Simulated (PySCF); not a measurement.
Cartesian coordinates in Å; atom numbers follow the order of the lines, from 1:
```xyz
12

W     0.006   -0.008    0.389
F    -0.015   -0.025    2.448
C     0.023    0.003   -1.599
O     0.032    0.007   -2.767
C     2.063    0.005    0.281
O     3.202    0.012    0.097
C    -2.048   -0.020    0.249
O    -3.185   -0.026    0.055
C    -0.003    2.050    0.313
O    -0.006    3.194    0.169
C     0.020   -2.066    0.288
O     0.028   -3.208    0.126
```

Total charge -1.

Geometry: PBE0-D3(BJ)/def2-SVP; GIAO absolute shieldings from PySCF 2.14.0 with density-fitted response routines, gas phase, scalar relativity only through the core potential, averaged over equivalent atoms.

At B3LYP/pcSseg-1 (def2-TZVP on W) (227 basis functions, 85 s wall time on 1 thread of an Arm Neoverse N1, shared host):
```
        atoms  σ (ppm)
           F2    514.5
           C3    -38.0
 C5/C7/C9/C11    -32.4
O6/O8/O10/O12    -57.0
           O4    -56.0
```

Predict the values at PBE0/pcSseg-1 (def2-TZVP on W) on the same geometry.

## Answers


```
        atoms  σ at PBE0/pcSseg-1 (def2-TZVP on W)  change
           F2                                526.0   +11.5
           C3                                -31.6    +6.4
 C5/C7/C9/C11                                -27.4    +5.0
O6/O8/O10/O12                                -55.2    +1.8
           O4                                -51.7    +4.3
```

The largest change is at F2 (fluorine bonded to W). Cost: 227 basis functions, 120 s wall time on 1 thread of an Arm Neoverse N1, shared host.

W is described by an effective core potential, so it has no shielding of its own here; spin–orbit effects on the atoms bonded to it, which can be large, are absent, and the values of these neighbours are rough.
